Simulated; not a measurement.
Ideal-gas functions of `C=N[SiH2][SeH]` at 298.15 K and 1 bar, from a frequency run at PBE0-D4/def2-TZVP.

Molar mass 138.1 g/mol, point group C1 (symmetry number 1), electronic degeneracy 1, moments of inertia 66.477, 281.562, 337.91 u Å². Harmonic wavenumbers (cm⁻¹, unscaled): 122, 158, 187, 333, 396, 429, 556, 701, 722, 778, 851, 920, 1134, 1216, 1510, 1767, 2248, 2258, 2442, 2986, 3081.

Use S(trans) = R[1.5 ln M + 2.5 ln T − 1.1517]; rotational temperatures θ = 24.2544 K / I; S(rot) = R[ln(√π/σ · √(T³/θAθBθC)) + 1.5]; for each mode x = 1.438777 ν̃/T, S = R[x/(eˣ − 1) − ln(1 − e⁻ˣ)] and H = RT x/(eˣ − 1); 1 cm⁻¹ = 0.0119627 kJ/mol; R = 8.31446 J/(mol·K).

Problem. By hand: the entropy, in J/(mol·K).

Solution. Translation 170.3. Rotation: θ = 0.3649, 0.0861, 0.0718 K, giving 113.6. Vibration, mode by mode: 12.84, 10.77, 9.44, 5.21, 4.09, 3.61, 2.23, 1.28, 1.18, 0.95, 0.71, 0.54, 0.23, 0.16, 0.05, 0.02, 0.00, 0.00, 0.00, 0.00, 0.00, in all 53.3. Electronic 0.0. Sum 337.2 J/(mol·K).

Problem. By hand: H − E and G − E in kJ/mol, counted from the electronic energy.

Solution. Zero-point energy ½ × 24795 × 0.0119627 = 148.3; thermal vibration 9.3; translation, rotation and pV give 4 RT = 9.9. H − E = 167.5 kJ/mol, and G − E = 167.5 − 298.15 × 337.2/1000 = 67.0 kJ/mol.

Vibration gives 16 % of the entropy, 12.8 J/(mol·K) of it from the mode under 150 cm⁻¹: soft modes count most, and the harmonic formula is weakest for them. The sum counts one conformer and one mirror image; others add a mixing term.

Wall-clock times of runs on this molecule (9 atoms): PBE0-D4/def2-TZVP relaxation, 33 s; PBE0-D4/def2-TZVP vibrational analysis, 1.8 min. They ran on 4 threads of Arm Neoverse V1. The hosts were shared with other jobs. The program was a development build.
